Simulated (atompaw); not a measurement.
# Building the PAW (atompaw) potential for Nb (Z = 41) (PBE, scalar-relativistic).

```
Element                 : Nb
Generator               : atompaw 4.2.0.5
Type                    : PAW
Functional              : PBE
Relativity              : scalar-relativistic
Frozen core             : [Ar] 3d10
Valence charge          : 13
Reference configuration : 4s2 4p6 4d4 5s0.5 5p0 (charge +0.5)
Partial waves           : 4s (bound): rc 1.30 bohr; 5s (bound): rc 2.50 bohr; 4p (bound): rc 1.95 bohr; 5p (bound, empty): rc 2.50 bohr; 4d (bound): rc 2.50 bohr; 4d channel at 1.55 Ry: rc 1.45 bohr
Local potential         : troulliermartins scheme with l = 3 at 0 Ry, radius 2.20 bohr
Core correction         : smooth core density matched at 1.75 bohr
Augmentation charge     : besselshape compensation charge, radius 1.95 bohr; PAW radius 2.50 bohr; waves and projectors: custom rrkj gramschmidtortho
```

All-electron outer shells of the reference configuration (PBE, scalar-relativistic, ld1.x):

| shell | level (eV) | outermost node (bohr) | outermost maximum (bohr) |
| --- | --- | --- | --- |
| 3d | -199.29 | – | 0.33 |
| 4s | -61.43 | 0.53 | 1.04 |
| 4p | -37.58 | 0.54 | 1.12 |
| 5s | -6.61 | 1.40 | 3.00 |
| 4d | -6.03 | 0.55 | 1.49 |
| 5p | -3.32 | 1.62 | 3.90 |

**Question.** Does the generator finish with these settings?

**Answer.** No. atompaw 4.2.0.5 stopped with "atompaw: The overlap operator has at least one negative eigenvalue!": the overlap operator built from these waves and projectors is not positive definite.

Run time: the atompaw run behind this lasted 5.1 s of wall time on one thread (processor not recorded).
